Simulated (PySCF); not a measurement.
## Computed properties of C3H6FNSi, SMILES NC(F)=C=C[SiH3]

C3H6FNSi, SMILES FC(N)=C=C[SiH3]. The structure is a stationary point at PBE0-D3(BJ)/def2-SVP. The structure was generated by enumeration; whether it is a known compound was not checked. The values are those of a single conformer. All values are computed for the isolated molecule unless a solvent is named; none is compared with measurement here.

**Structure.** All 30 harmonic modes at PBE0-D3(BJ)/def2-SVP (PySCF) are real, so it is a minimum. With heavy atoms numbered as in [NH2:1][C:2]([F:3])=[C:4]=[CH:5][SiH3:6], the shortest bond between them is C4–C5 at 1.313 Å and the longest C5–Si6 at 1.880 Å.

**Vibrations.** The strongest infrared lines (harmonic, unscaled, degenerate partners summed) lie at 918 cm⁻¹ (286 km/mol, H 87 %, Si 11 %), 1470 cm⁻¹ (272 km/mol, C 78 %, H 16 %), 695 cm⁻¹ (199 km/mol, H 51 %, N 26 %, C 20 %). The softest mode is at 81 cm⁻¹ and the zero-point energy is 51.2 kcal/mol.

**Electronic structure.** M06-2X/def2-TZVP (PySCF) places the frontier levels at -7.39 and 0.10 eV, a gap of 7.49 eV, and gives a dipole moment of 2.36 D and a mean polarisability of 75.8 bohr³. PBE/def2-TZVP (PySCF) at the same geometry gives -5.04 and -1.78 eV, so its gap is 4.23 eV narrower. An orbital gap is neither the optical nor the fundamental gap.

**Excitations.** TDDFT-CAM-B3LYP/def2-SVPD (PySCF) has S1 at 3.83 eV (324 nm, f = 0.002, dark); the most intense of the 10 singlets computed lies at 7.03 eV (f = 0.63). T1 (TDA) is at 3.40 eV. TDDFT-PBE/def2-SVPD (PySCF) puts S1 at 3.45 eV. No vertical singlet excitation falls in the visible range (under 3.1 eV).

**NMR.** GIAO shifts at PBE0/pcSseg-1 (PySCF) (non-relativistic, atoms alike by connectivity averaged): ¹³C from 111.4 to 230.8 ppm against TMS; ¹H from 2.4 to 6.9 ppm against TMS; ²⁹Si at -69.2 ppm against TMS; ¹⁹F at -151.6 ppm against CFCl3.

**Solvation.** SMD-ωB97X/def2-SVP (PySCF) gives -1.4 kcal/mol in water, -3.2 kcal/mol in dimethylsulfoxide, -4.0 kcal/mol in chlorobenzene (1 M in both phases, gas-phase geometry); of these solvents chlorobenzene holds the molecule best.
